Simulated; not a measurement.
A set of 12 reactions (group exchange), with CCSD(T)/CBS values in kJ/mol:

```json
{"reaction": "`C[SiH2][O][ZnH]` + `C#C` → `C#[C][ZnH]` + `C[SiH2]O`", "ΔE": "30.2"}
{"reaction": "`C#C[CH](C)[SnH3]` + `FBF` → `F[B](F)[SnH3]` + `C#CCC`", "ΔE": "-0.5"}
{"reaction": "`C=[C]([SiH3])[InH2]` + `BC(=C)C` → `BC(=C)C[SiH3]` + `C=[CH][InH2]`", "ΔE": "12.6"}
{"reaction": "`C[SiH](S)N[SiH3]` + `CN[SiH2]Cl` → `CN[SiH]([SiH3])Cl` + `C[SiH](N)S`", "ΔE": "60.6"}
{"reaction": "`C#C[TeH]` + `CBN` → `CB(N)[TeH]` + `C#C`", "ΔE": "-76.7"}
{"reaction": "`[BH2][Zn][F]` + `CC(N)S` → `C[CH](S)[Zn][F]` + `BN`", "ΔE": "-196.0"}
{"reaction": "`CC[Si]F` + `C#CCC` → `C#CC(C)C` + `C[Si]F`", "ΔE": "-17.9"}
{"reaction": "`F/C(=C/Cl)C[SiH3]` + `OC[AsH2]` → `[SiH3]C[AsH2]` + `OC/C(F)=C/Cl`", "ΔE": "-18.0"}
{"reaction": "`ClC[SiH2][SeH]` + `O[SiH3]` → `O[SiH2][SiH2][SeH]` + `CCl`", "ΔE": "-4.4"}
{"reaction": "`[NH2][GaH][SeH]` + `[OH][AlH][SiH3]` → `[OH][AlH][SiH2][SeH]` + `[NH2][GaH2]`", "ΔE": "43.8"}
{"reaction": "`C[CH2][SbH2]` + `FCS` → `[SH][SbH2]` + `CCCF`", "ΔE": "-89.6"}
{"reaction": "`[F][Sb]([F])[Cl]` + `CCI` → `[F][SbH][F]` + `ClCCI`", "ΔE": "168.2"}
```

Isolated molecules relaxed with PBE0-D4/def2-TZVP; ΔE leaves out vibrations. CBS: MP2 limit from def2 TZ/QZ plus the TZ coupled-cluster correction, frozen cores. This one scheme is used for every species. Double bonds are as drawn, so ΔE can hold a change between cis and trans. DFT in def2-TZVPP. B3LYP here is the variant with VWN-RPA as its local correlation; programs differ in this. def2 core potentials past Kr. For As, Ga, I, In, Sb, Se, Sn, Te outer-core shells are correlated without core-valence functions, which leaves a few kJ/mol of doubt a bond. Scalar relativity is left out up to krypton. Each species was taken in one conformer, which may not be the lowest.

(1) Give the mean, mean absolute and largest difference (level minus CCSD(T)/CBS, kJ/mol) for: r2SCAN-D4, ωB97X-V, B2PLYP, PBE, r2SCAN, PBE0, B3LYP, SCS-MP2/def2-TZVPP, CCSD/def2-TZVPP, CCSD(T)/def2-TZVPP, HF/def2-QZVPP, MP2/def2-QZVPP, SCS-MP2/def2-QZVPP, MP2/CBS(def2). (An estimate is asked.)

The largest T1 diagnostic in the set is 0.016, for `[BH2][Zn][F]` (customary mark 0.02).

CCSD(T)/CBS is a level of theory with its own doubt, and the functionals carry their triple-zeta basis error, so these figures describe this set and don't rank the functionals.

## Answers

(1) The calculation gave: 
```csv
level,mean,mean absolute,largest
r2SCAN-D4,-2.0,3.9,-7.6
ωB97X-V,-1.2,4.0,-9.7
B2PLYP,0.3,3.0,9.1
PBE,-4.0,7.4,-21.5
r2SCAN,-2.0,4.2,-9.2
PBE0,-3.9,6.0,-14.7
B3LYP,-0.4,4.9,-14.0
SCS-MP2/def2-TZVPP,1.8,4.5,11.1
CCSD/def2-TZVPP,-0.3,3.6,-10.1
CCSD(T)/def2-TZVPP,-0.6,3.0,-10.0
HF/def2-QZVPP,2.7,8.5,-17.4
MP2/def2-QZVPP,1.5,4.0,9.7
SCS-MP2/def2-QZVPP,2.3,3.1,10.5
MP2/CBS(def2),1.4,4.2,10.2
```

Wall-clock times of runs on species here (4 to 14 atoms): PBE0-D4/def2-TZVPP single point (46 runs), 0.4 to 12 s each on 2 to 4 threads, plus one NVIDIA H100 GPU for 3 of the runs; wB97X-V/def2-TZVPP single point (46 runs), 0.85 to 18 s each on 2 to 4 threads, plus one NVIDIA H100 GPU for 3 of the runs; PBE0-D4/def2-TZVP relaxation (46 runs), 2.3 s to 1.9 min each on 2 to 4 threads, plus one NVIDIA H100 GPU for 6 of the runs; PBE0-D4/def2-TZVP vibrational analysis (35 runs), 6 s to 6.6 min each on 2 to 4 threads, plus one NVIDIA H100 GPU for one of the runs. They ran on various AMD EPYC, Arm Neoverse and Intel Xeon processors (where recorded). Some hosts and some GPUs were shared with other jobs. The program was a development build.
